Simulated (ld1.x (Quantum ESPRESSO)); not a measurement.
# BP86 RRKJ dataset for silver (Ag), fully relativistic all-electron reference.

ld1.x (Quantum ESPRESSO) 7.5 input, shortened:

```
&input
   title='Ag', zed=47., rel=2, dft='BP', iswitch=3,
   config='[Kr] 4d10 5s0 5p1', rel_dist='average'
 /
 &inputp
   pseudotype=2, tm=.false., lloc=2,
   nlcc=.true.
 /
3
5S  1  0   0.00   0.00  1.85  1.85  0.0
5P  2  1   1.00   0.00  2.60  2.60  0.0
4D  3  2  10.00   0.00  1.80  1.80  0.0
 &test
   configts(1)='4d10 5s0 5p1'
 /
```

Open shells are filled in proportion to 2j + 1 (rel_dist='average').

Task: Is a potential produced?

Result: No. ld1.x (Quantum ESPRESSO) 7.5 stopped with "compute_chi: n is too large": the Bessel-function wave could not be built (negative determinant in compute_phi), and the routine for χ then failed on it.

Cost: the calculation behind this lasted 0.12 s of wall time on one thread (processor not recorded).
